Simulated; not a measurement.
Computed with an electronic-structure code on PBE0-D4/def2-TZVP structures; ΔE is electronic, products minus reactants. CBS: MP2 limit from def2 TZ/QZ plus the TZ coupled-cluster correction, frozen cores. This one scheme is used for every species. DFT in def2-TZVPP. Elements past krypton have def2 core potentials. For Sn outer-core shells are correlated without core-valence functions, which leaves a few kJ/mol of doubt a bond. One conformer a species, not always the lowest.

`[NH2][Sn]([Cl])([Cl])[Cl]` + CH₄ → `[CH3][Sn]([Cl])([Cl])[Cl]` + NH₃  (formal exchange of groups at the Sn–N bond)

```tsv
level	ΔE (kcal/mol)
BLYP-D4	1.7
r2SCAN-D4	1.4
CAM-B3LYP-D4	1.5
RPA@PBE/def2-TZVPP	1.0
HF/def2-SVP	1.3
MP2/def2-TZVPP	0.5
CCSD(T)/def2-TZVPP	0.8
MP2/def2-QZVPP	0.3
```

(1) What does CCSD(T)/CBS give? (An estimate is asked.)

Largest T1 diagnostic among the species: 0.011.

Answers

(1) The program gave: +0.4 kcal/mol. The listed levels differ from it by 1.3, 1.0, 1.1, 0.6, 0.9, 0.1, 0.4, -0.1 kcal/mol.

In def2-TZVPP, CCSD(T) changes the Hartree–Fock value by −1.1 kcal/mol (the triples alone add +0.1 kcal/mol) and MP2 changes it by −1.4 kcal/mol. Leaving LDA and LC-ωPBE aside and taking each functional with its dispersion term where it has one, the values, not all of them listed here, spread over 1.8 kcal/mol, from HSE06-D4 to B97M-V. At CCSD(T), def2-SVP lies +2.4 kcal/mol from the extrapolated value and def2-TZVPP +0.4 kcal/mol.

CCSD(T)/CBS has its own doubt, a few kJ/mol and more with outer-core shells, so smaller differences from it don't rank the levels.

Wall-clock times of runs on species here (4 to 8 atoms): BLYP-D4/def2-TZVPP single point (4 runs), 0.25 to 6 s each on 2 to 4 threads; CCSD(T)/def2-SVP single point (4 runs), 0.2 to 23 s each on 2 to 4 threads; CCSD(T)/def2-QZVPP single point (2 runs), 4.8 to 10 s each on 2 threads; PBE0-D4/def2-TZVP vibrational analysis (4 runs), 1.7 s to 8.9 min each on 2 to 4 threads. They ran on AMD EPYC 7R13 or Intel Xeon Platinum 8488C (where recorded). Some hosts were shared, and the program was a development build.
